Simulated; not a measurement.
Ideal-gas functions of BFH4OSi, SMILES `B[SiH](O)F` at 400 K and 1 bar, from a frequency run at PBE0-D4/def2-TZVP.

Molar mass 77.93 g/mol, point group C1 (symmetry number 1), electronic degeneracy 1, moments of inertia 77.109, 84.569, 136.067 u Å². Harmonic wavenumbers (cm⁻¹, unscaled): 88, 187, 235, 295, 355, 596, 650, 795, 817, 861, 884, 906, 946, 1174, 2255, 2584, 2671, 3916.

Use S(trans) = R[1.5 ln M + 2.5 ln T − 1.1517]; rotational temperatures θ = 24.2544 K / I; S(rot) = R[ln(√π/σ · √(T³/θAθBθC)) + 1.5]; for each mode x = 1.438777 ν̃/T, S = R[x/(eˣ − 1) − ln(1 − e⁻ˣ)] and H = RT x/(eˣ − 1); 1 cm⁻¹ = 0.0119627 kJ/mol; R = 8.31446 J/(mol·K).

Task: By hand: the entropy, in J/(mol·K).

Result: Translation 169.3. Rotation: θ = 0.3145, 0.2868, 0.1783 K, giving 109.1. Vibration, mode by mode: 17.91, 11.77, 9.96, 8.20, 6.82, 3.40, 2.92, 1.94, 1.82, 1.60, 1.50, 1.41, 1.26, 0.65, 0.02, 0.01, 0.01, 0.00, in all 71.2. Electronic 0.0. Sum 349.6 J/(mol·K).

Task: By hand: H − E and G − E in kJ/mol, counted from the electronic energy.

Result: Zero-point energy ½ × 20215 × 0.0119627 = 120.9; thermal vibration 15.7; translation, rotation and pV give 4 RT = 13.3. H − E = 149.9 kJ/mol, and G − E = 149.9 − 400 × 349.6/1000 = 10.1 kJ/mol.

Vibration gives 20 % of the entropy, 17.9 J/(mol·K) of it from the mode under 150 cm⁻¹: soft modes count most, and the harmonic formula is weakest for them. The sum counts one conformer and one mirror image; others add a mixing term.

Wall times of runs on this molecule (8 atoms): PBE0-D4/def2-TZVP relaxation, 45 s; PBE0-D4/def2-TZVP vibrational analysis, 92 s. They ran on 2 threads of Arm Neoverse V1. The hosts were shared with other jobs. The program was a development build.
